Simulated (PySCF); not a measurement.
## NMR parameters of ZnNp2

ZnNp2, C10H22Zn.

Bonds: Zn1-C2, Zn1-C18, C2-C3, C3-C4, C3-C5, C3-C6, C18-C19, C19-C20, C19-C21, C19-C22. C2 carries H7, H8; C4 carries H9, H10, H11; C5 carries H12, H13, H14; C6 carries H15, H16, H17; C18 carries H23, H24; C20 carries H25, H26, H27; C21 carries H28, H29, H30; C22 carries H31, H32, H33.

GIAO calculations in PySCF on the PBE0-D3(BJ)/def2-SVP structure: isolated species, non-relativistic, equivalent atoms averaged; basis pcSseg-1 (pcSseg-2 on Zn).

**Question.** Give the isotropic shieldings (ppm) with B3LYP, PBE, PBE0.

**Answer.** 
```json
{"atoms": "Zn1", "environment": "Zn bonded to 2 C", "B3LYP": "1453", "PBE": "1405", "PBE0": "1485"}
{"atoms": "C4/C5/C6/C20/C21/C22", "environment": "carbon bonded to C, 3 H", "B3LYP": "141.1", "PBE": "141.6", "PBE0": "146.9"}
{"atoms": "C2/C18", "environment": "carbon bonded to C, Zn, 2 H", "B3LYP": "142.0", "PBE": "140.5", "PBE0": "149.3"}
{"atoms": "C3/C19", "environment": "carbon bonded to 4 C", "B3LYP": "145.6", "PBE": "145.4", "PBE0": "152.9"}
{"atoms": "H9/H10/H11/H12/H13/H14/H15/H16/H17/H25/H26/H27/H28/H29/H30/H31/H32/H33", "environment": "hydrogen on a carbon bonded to C", "B3LYP": "30.35", "PBE": "30.11", "PBE0": "30.25"}
{"atoms": "H7/H8/H23/H24", "environment": "hydrogen on a carbon bonded to C, Zn", "B3LYP": "30.82", "PBE": "30.42", "PBE0": "30.72"}
{"atoms": "HOMO–LUMO gap (eV)", "environment": "–", "B3LYP": "6.44", "PBE": "4.94", "PBE0": "6.89"}
```

**Question.** And the chemical shifts, against references computed in the same way?

**Answer.** 
| atoms | nucleus, reference | B3LYP | PBE | PBE0 |
| --- | --- | --- | --- | --- |
| C4/C5/C6/C20/C21/C22 | ¹³C, TMS | 38.1 | 38.4 | 37.5 |
| C2/C18 | ¹³C, TMS | 37.3 | 39.6 | 35.1 |
| C3/C19 | ¹³C, TMS | 33.7 | 34.6 | 31.6 |
| H9/H10/H11/H12/H13/H14/H15/H16/H17/H25/H26/H27/H28/H29/H30/H31/H32/H33 | ¹H, TMS | 1.03 | 1.09 | 1.02 |
| H7/H8/H23/H24 | ¹H, TMS | 0.57 | 0.77 | 0.55 |

**Question.** Which part of the shielding of Zn1 depends on the functional?

**Answer.** Diamagnetic: B3LYP 2529, PBE 2528, PBE0 2528 ppm; paramagnetic: B3LYP -1076, PBE -1123, PBE0 -1043 ppm. The diamagnetic part, set mainly by inner electrons, hardly moves; the paramagnetic part goes with low-lying magnetically allowed excitations and carries the spread.

Wall-clock times with 33 atoms in the input: B3LYP/pcSseg-1 Zn:pcSseg-2 NMR shielding, 64 s; PBE/pcSseg-1 Zn:pcSseg-2 NMR shielding, 71 s; PBE0/pcSseg-1 Zn:pcSseg-2 NMR shielding, 91 s. They ran on 2 threads of Intel Xeon 6975P-C. This isn't a like-for-like benchmark. The hosts were shared, so the times are rough.
